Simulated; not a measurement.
Results of a calculation; reference values are marked as such.
Cm, configuration [Rn] 5f7 6d1 7s1.5 7p0.5 (fractional occupations, a model configuration).

Code: a radial shooting solver on a logarithmic mesh with Libxc functionals. Model: scalar-relativistic Kohn-Sham, PBE, spin-polarised, spherical densities, point nucleus; open shells are filled with parallel spins first (spin-orbit coupling, left out, can overturn this in heavy ions).

Energy parts (eV):
part                       energy
total                  -849699.72
kinetic                1020865.28
electron-nucleus      -2170480.91
Hartree                 313802.18
exchange-correlation    -13886.27

Orbitals (lengths in bohr, moments of r in powers of bohr; <r^-3> diverges for s and p1/2; r(90%) holds 90 % of the orbital's charge):
1s up: occ. 1; eigenvalue (eV) -128985.9; r(90%) 0.0238; <r^4> 1.547e-07
1s down: occ. 1; eigenvalue (eV) -128985.9; r(90%) 0.0238; <r^4> 1.547e-07
2s up: occ. 1; eigenvalue (eV) -24520.01; r(90%) 0.0840; <r^4> 0.00002075
2s down: occ. 1; eigenvalue (eV) -24519.97; r(90%) 0.0840; <r^4> 0.00002075
2p up: occ. 3; eigenvalue (eV) -20024.42; r(90%) 0.0830; <r^-3> 57110; <r^4> 0.00001985
2p down: occ. 3; eigenvalue (eV) -20024.39; r(90%) 0.0830; <r^-3> 57120; <r^4> 0.00001985
3s up: occ. 1; eigenvalue (eV) -6278.499; r(90%) 0.204; <r^4> 0.0007306
3s down: occ. 1; eigenvalue (eV) -6277.672; r(90%) 0.204; <r^4> 0.0007305
3p up: occ. 3; eigenvalue (eV) -5044.438; r(90%) 0.215; <r^-3> 14090; <r^4> 0.0009046
3p down: occ. 3; eigenvalue (eV) -5043.565; r(90%) 0.215; <r^-3> 14090; <r^4> 0.0009044
3d up: occ. 5; eigenvalue (eV) -4050.184; r(90%) 0.203; <r^-3> 1501; <r^4> 0.0007026
3d down: occ. 5; eigenvalue (eV) -4049.496; r(90%) 0.203; <r^-3> 1502; <r^4> 0.0007024
4s up: occ. 1; eigenvalue (eV) -1642.540; r(90%) 0.427; <r^4> 0.01444
4s down: occ. 1; eigenvalue (eV) -1642.000; r(90%) 0.427; <r^4> 0.01444
4p up: occ. 3; eigenvalue (eV) -1240.495; r(90%) 0.467; <r^-3> 3791; <r^4> 0.02056
4p down: occ. 3; eigenvalue (eV) -1240.049; r(90%) 0.467; <r^-3> 3789; <r^4> 0.02055
4d up: occ. 5; eigenvalue (eV) -862.4089; r(90%) 0.495; <r^-3> 371.4; <r^4> 0.02551
4d down: occ. 5; eigenvalue (eV) -861.9125; r(90%) 0.495; <r^-3> 371.3; <r^4> 0.02547
4f up: occ. 7; eigenvalue (eV) -470.6345; r(90%) 0.505; <r^-3> 84.53; <r^4> 0.02744
4f down: occ. 7; eigenvalue (eV) -469.8378; r(90%) 0.504; <r^-3> 84.52; <r^4> 0.02732
5s up: occ. 1; eigenvalue (eV) -375.5621; r(90%) 0.865; <r^4> 0.2472
5s down: occ. 1; eigenvalue (eV) -372.9329; r(90%) 0.862; <r^4> 0.2444
5p up: occ. 3; eigenvalue (eV) -249.1167; r(90%) 0.985; <r^-3> 937.1; <r^4> 0.4139
5p down: occ. 3; eigenvalue (eV) -245.6844; r(90%) 0.982; <r^-3> 947.3; <r^4> 0.4087
5d up: occ. 5; eigenvalue (eV) -123.0112; r(90%) 1.17; <r^-3> 76.19; <r^4> 0.8156
5d down: occ. 5; eigenvalue (eV) -118.8703; r(90%) 1.17; <r^-3> 77.21; <r^4> 0.8082
5f up: occ. 7; eigenvalue (eV) -8.9089; r(90%) 1.95; <r^-3> 8.580; <r^4> 7.329
5f down: occ. 0; eigenvalue (eV) -4.7014; r(90%) 2.06; <r^-3> 8.312; <r^4> 10.31
6s up: occ. 1; eigenvalue (eV) -58.1334; r(90%) 1.90; <r^4> 5.762
6s down: occ. 1; eigenvalue (eV) -54.0492; r(90%) 1.92; <r^4> 6.024
6p up: occ. 3; eigenvalue (eV) -27.7243; r(90%) 2.41; <r^-3> 151.0; <r^4> 14.94
6p down: occ. 3; eigenvalue (eV) -24.5383; r(90%) 2.47; <r^-3> 142.4; <r^4> 16.30
6d up: occ. 1; eigenvalue (eV) -3.1283; r(90%) 4.79; <r^-3> 4.538; <r^4> 238.7
6d down: occ. 0; eigenvalue (eV) -1.4702; r(90%) 5.58; <r^-3> 3.503; <r^4> 457.0
7s up: occ. 1; eigenvalue (eV) -5.4349; r(90%) 5.44; <r^4> 378.1
7s down: occ. 0.5; eigenvalue (eV) -4.1178; r(90%) 5.77; <r^4> 477.1
7p up: occ. 0.5; eigenvalue (eV) -1.7062; r(90%) 8.46; <r^-3> 9.346; <r^4> 2197

The highest occupied level is 7p up at -1.706 eV. The configuration is held as typed, so some empty levels lie below it. Spin moment in Bohr magnetons: 9.

Timing: the run behind this needed 0.54 s of wall time on one thread (processor not recorded).
